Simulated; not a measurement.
All-electron atom: Li2+ in 1s1. Calculated with a radial shooting solver on a logarithmic mesh with Libxc functionals: Dirac Kohn-Sham, exchange-only LDA, spin-unpolarised, spherical densities, point nucleus.

Normalised radial functions P(r) = r R(r) (large component), r in bohr:

| r | 1s1/2 | 2s1/2 |
|---|---|---|
| 0.02257 | 0.2122 | 0.0649 |
| 0.02735 | 0.2535 | 0.0775 |
| 0.0334 | 0.3040 | 0.0929 |
| 0.04047 | 0.3606 | 0.1101 |
| 0.04943 | 0.4288 | 0.1308 |
| 0.0599 | 0.5035 | 0.1534 |
| 0.07316 | 0.5910 | 0.1797 |
| 0.08864 | 0.6836 | 0.2073 |
| 0.1083 | 0.7873 | 0.2378 |
| 0.1312 | 0.8908 | 0.2673 |
| 0.159 | 0.9936 | 0.2952 |
| 0.1942 | 1.0931 | 0.3196 |
| 0.2352 | 1.1726 | 0.3345 |
| 0.2873 | 1.2282 | 0.3359 |
| 0.3482 | 1.2449 | 0.3177 |
| 0.4252 | 1.2143 | 0.2721 |
| 0.5152 | 1.1333 | 0.1971 |
| 0.6293 | 0.9966 | 0.0834 |
| 0.7625 | 0.8249 | -0.0579 |
| 0.9314 | 0.6235 | -0.2292 |
| 1.128 | 0.4329 | -0.3993 |
| 1.378 | 0.2622 | -0.5555 |
| 1.67 | 0.1407 | -0.6570 |
| 2.04 | 0.0616 | -0.6877 |
| 2.472 | 0.0227 | -0.6369 |
| 3.019 | 0.0062 | -0.5144 |
| 3.658 | 0.0013 | -0.3627 |
| 4.468 | 0.0002 | -0.2116 |
| 5.413 | 0.0000 | -0.1034 |
| 6.612 | 0.0000 | -0.0382 |
| 8.012 | 0.0000 | -0.0110 |

1s1/2: eigenvalue -95.549 eV, 0 radial nodes, <r> = 0.522 bohr, 90 % of the charge inside 0.932 bohr. 2s1/2 (empty): eigenvalue -17.717 eV, 1 radial node at r = 0.708 bohr, <r> = 2.35 bohr, 90 % of the charge inside 3.62 bohr.

The calculation behind this took 0.03 s (wall time) on one thread of Arm Neoverse V1. The host was shared with other jobs.
